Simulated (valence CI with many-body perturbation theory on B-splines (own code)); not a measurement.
## Bk⁸²⁺: calculated level list

Level of theory: valence CI with perturbative core correlation (CI+MBPT): five valence electrons over a frozen Dirac-Fock core [Ne], a basis of 9 s, 9 p, 8 d, 6 f, 3 g, 1 h functions for each j, with the one-electron correlation potential Σ1 (screened to all orders), the two-electron term Σ2, the three-electron term Σ3, Breit, model QED; selected single and double excitations, second order for the rest (own B-spline code, finite nucleus).

The last digits are not significant, and no measured levels were compared; by estimate large intervals hold to a few tenths of a per cent, small ones and those within an open d or f shell to about a per cent. Among the levels kept, up to 620 cm⁻¹ of a level comes from second order outside the variational space, and about a tenth of that is noise between levels of different J, which matters for small intervals.

Levels 1 to 45 of 53, with energies above the lowest level, (3s^2 3p1/2^2 3p3/2) J=3/2. "Leading %" is the weight of the configuration and term that name the level; weights of strongly mixed levels are sums over their largest components and can fall short. In the jj column 3d3/2^4 stands for four electrons in 3d with j = 3/2.

```
No.  Configuration  Term    J  E (Ry)  Leading %     Second component                      Leading jj
  1        3s2.3p3   2P°  3/2    0.00         49     28 % 3s2.3p3 2D°      3s^2 3p1/2^2 3p3/2 (100 %)
  2     3s2.3p2.3d    2D  3/2   24.01         43   32 % 3s2.3p2.3d 4F      3s^2 3p1/2^2 3d3/2 (100 %)
  3     3s2.3p2.3d    2D  5/2   46.28         36   18 % 3s2.3p2.3d 4D      3s^2 3p1/2^2 3d5/2 (100 %)
  4        3s2.3p3   4S°  3/2   98.54         55     44 % 3s2.3p3 2D°      3s^2 3p1/2 3p3/2^2 (100 %)
  5        3s2.3p3   2D°  5/2   99.65        100                           3s^2 3p1/2 3p3/2^2 (100 %)
  6        3s2.3p3   2P°  1/2  101.30         99                            3s^2 3p1/2 3p3/2^2 (99 %)
  7         3s.3p4    4P  5/2  118.83         63       29 % 3s.3p4 2D       3s 3p1/2^2 3p3/2^2 (93 %)
  8         3s.3p4    2P  3/2  121.13         24   20 % 3s2.3p2.3d 4F   3s^2 3p1/2 3p3/2 3d3/2 (55 %)
  9         3s.3p4    2S  1/2  121.88         45       16 % 3s.3p4 4P       3s 3p1/2^2 3p3/2^2 (68 %)
 10     3s2.3p2.3d    4F  5/2  122.13         47   42 % 3s2.3p2.3d 2F   3s^2 3p1/2 3p3/2 3d3/2 (98 %)
 11     3s2.3p2.3d    4D  1/2  122.62         68   13 % 3s2.3p2.3d 2P   3s^2 3p1/2 3p3/2 3d3/2 (88 %)
 12     3s2.3p2.3d    4D  3/2  122.80         25   22 % 3s2.3p2.3d 4F   3s^2 3p1/2 3p3/2 3d3/2 (80 %)
 13     3s2.3p2.3d    2G  7/2  123.31         57   25 % 3s2.3p2.3d 2F  3s^2 3p1/2 3p3/2 3d3/2 (100 %)
 14     3s2.3p2.3d    2D  5/2  126.72         37   25 % 3s2.3p2.3d 2F   3s^2 3p1/2 3p3/2 3d3/2 (95 %)
 15     3s2.3p2.3d    2P  1/2  128.20         32   26 % 3s2.3p2.3d 4P   3s^2 3p1/2 3p3/2 3d3/2 (80 %)
 16     3s2.3p2.3d    2D  3/2  128.63         23       19 % 3s.3p4 2P   3s^2 3p1/2 3p3/2 3d3/2 (65 %)
 17      3s.3p3.3d   4D°  5/2  142.50         28   16 % 3s.3p3.3d 6D°   3s 3p1/2^2 3p3/2 3d3/2 (97 %)
 18      3s.3p3.3d   4D°  3/2  142.68         29   18 % 3s.3p3.3d 6D°   3s 3p1/2^2 3p3/2 3d3/2 (97 %)
 19     3s2.3p2.3d    4D  7/2  142.95         48   36 % 3s2.3p2.3d 4F  3s^2 3p1/2 3p3/2 3d5/2 (100 %)
 20      3s.3p3.3d   4P°  1/2  143.01         47   24 % 3s.3p3.3d 6D°   3s 3p1/2^2 3p3/2 3d3/2 (99 %)
 21      3s.3p3.3d   2F°  7/2  143.70         27   22 % 3s.3p3.3d 4F°   3s 3p1/2^2 3p3/2 3d3/2 (98 %)
 22     3s2.3p2.3d    2G  9/2  144.19         65   35 % 3s2.3p2.3d 4F  3s^2 3p1/2 3p3/2 3d5/2 (100 %)
 23     3s2.3p2.3d    2P  3/2  144.41         48   22 % 3s2.3p2.3d 4P   3s^2 3p1/2 3p3/2 3d5/2 (99 %)
 24     3s2.3p2.3d    2F  5/2  144.76         41   23 % 3s2.3p2.3d 2D  3s^2 3p1/2 3p3/2 3d5/2 (100 %)
 25      3s.3p3.3d   2D°  3/2  145.29         20   11 % 3s.3p3.3d 4D°   3s 3p1/2^2 3p3/2 3d3/2 (80 %)
 26     3s2.3p.3d2   4G°  5/2  145.70         28   13 % 3s.3p3.3d 2F°       3s^2 3p1/2 3d3/2^2 (55 %)
 27     3s2.3p2.3d    4P  5/2  146.39         40   40 % 3s2.3p2.3d 2D   3s^2 3p1/2 3p3/2 3d5/2 (98 %)
 28      3s.3p3.3d   4D°  1/2  146.70         37   25 % 3s.3p3.3d 2P°   3s 3p1/2^2 3p3/2 3d3/2 (80 %)
 29     3s2.3p2.3d    2F  7/2  146.78         69   17 % 3s2.3p2.3d 4F   3s^2 3p1/2 3p3/2 3d5/2 (99 %)
 30     3s2.3p2.3d    2D  3/2  147.72         59   24 % 3s2.3p2.3d 2P  3s^2 3p1/2 3p3/2 3d5/2 (100 %)
 31     3s2.3p2.3d    2P  1/2  148.00         54   38 % 3s2.3p2.3d 2S   3s^2 3p1/2 3p3/2 3d5/2 (99 %)
 32     3s2.3p.3d2   4G°  5/2  148.43         22   17 % 3s.3p3.3d 2F°   3s 3p1/2^2 3p3/2 3d3/2 (57 %)
 33     3s2.3p.3d2   2P°  1/2  152.61         40  29 % 3s2.3p.3d2 4D°       3s^2 3p1/2 3d3/2^2 (80 %)
 34     3s2.3p.3d2   2D°  3/2  153.19         34  25 % 3s2.3p.3d2 4F°       3s^2 3p1/2 3d3/2^2 (78 %)
 35      3s.3p3.3d   4F°  9/2  163.19         51   25 % 3s.3p3.3d 6D°   3s 3p1/2^2 3p3/2 3d5/2 (99 %)
 36      3s.3p3.3d   2D°  5/2  165.07         28   22 % 3s.3p3.3d 4D°   3s 3p1/2^2 3p3/2 3d5/2 (97 %)
 37      3s.3p3.3d   4D°  7/2  165.76         33   19 % 3s.3p3.3d 2F°   3s 3p1/2^2 3p3/2 3d5/2 (95 %)
 38      3s.3p3.3d   2D°  3/2  166.22         35   16 % 3s.3p3.3d 4D°   3s 3p1/2^2 3p3/2 3d5/2 (94 %)
 39      3s.3p3.3d   2F°  7/2  167.17         25   16 % 3s.3p3.3d 4D°   3s 3p1/2^2 3p3/2 3d5/2 (80 %)
 40     3s.3p2.3d2    4F  3/2  167.33         44   23 % 3s.3p2.3d2 6G       3s 3p1/2^2 3d3/2^2 (99 %)
 41     3s2.3p.3d2   4F°  5/2  168.33         21  14 % 3s2.3p.3d2 4D°   3s^2 3p1/2 3d3/2 3d5/2 (54 %)
 42     3s.3p2.3d2    4F  5/2  168.42         22   10 % 3s.3p2.3d2 2F       3s 3p1/2^2 3d3/2^2 (99 %)
 43      3s.3p3.3d   2P°  1/2  168.54         44   28 % 3s.3p3.3d 4D°   3s 3p1/2^2 3p3/2 3d5/2 (92 %)
 44     3s2.3p.3d2   4G°  7/2  168.62         48  15 % 3s2.3p.3d2 2G°   3s^2 3p1/2 3d3/2 3d5/2 (93 %)
 45      3s.3p3.3d   2P°  3/2  168.86         26   11 % 3s.3p3.3d 4P°   3s 3p1/2^2 3p3/2 3d5/2 (78 %)
```

The ionisation energy to 3s2.3p2 3P_0 of the next ion comes out as 11548 eV (NIST: 11550 ± 170 eV (theoretical)). All 53 levels together are meant to be complete up to 176.00 Ry.

Timing: the calculation behind this took 2.4 min of wall time on one thread of Arm Neoverse V2. The host was shared, so the time is rough.
